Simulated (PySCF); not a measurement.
## Electron correlation in Rf⁹⁴⁺ (rutherfordium, charge +94)

Starting occupation: [Ne]. All numbers are calculated (PySCF 2.14, X2C-1e with screened-nucleus spin-orbit coupling, Gaussian nucleus, in an uncontracted even-tempered set (16 s from 25 bohr⁻², ratio 2.6; 14 p from 33 bohr⁻², ratio 2.6; 6 d from 33 bohr⁻², ratio 2.8; 3 f from 670 bohr⁻², ratio 2.8)). Frozen: 1s2; 8 electrons correlated; the 44 highest virtual spinors left out.

MP2 pair energies summed by pair of shells (mhartree):

```csv
pair,energy,share (%)
2p1/2-2p3/2,-117.79,31.2
2p3/2-2p3/2,-107.91,28.6
2p3/2-2s1/2,-61.78,16.3
2p1/2-2s1/2,-40.78,10.8
2p1/2-2p1/2,-30.50,8.1
2s1/2-2s1/2,-19.14,5.1
```

Total MP2 correlation energy: -377.90 mhartree.

The virtual space was cut to 52 spinors, which keep -308.95 of the -377.90 mhartree of MP2 correlation.

```tsv
level	correlation energy (mhartree)
CCSD	-309.41
(T)	-0.01
CCSD(T)	-309.42
```

Diagnostics: T1 = 1.0e-05, largest double amplitude 0.001.

Cost of the coupled-cluster step: roughly 26 core-seconds, for 8 occupied and 52 virtual spinors.

The coupled-cluster values are those of the cut space; adding the MP2 remainder, -68.95 mhartree, estimates the full space.

At this charge the one-electron X2C treatment keeps the bare 1/r₁₂, with no two-electron picture change or Breit term. The effect here is smaller than on the frozen 1s shell.
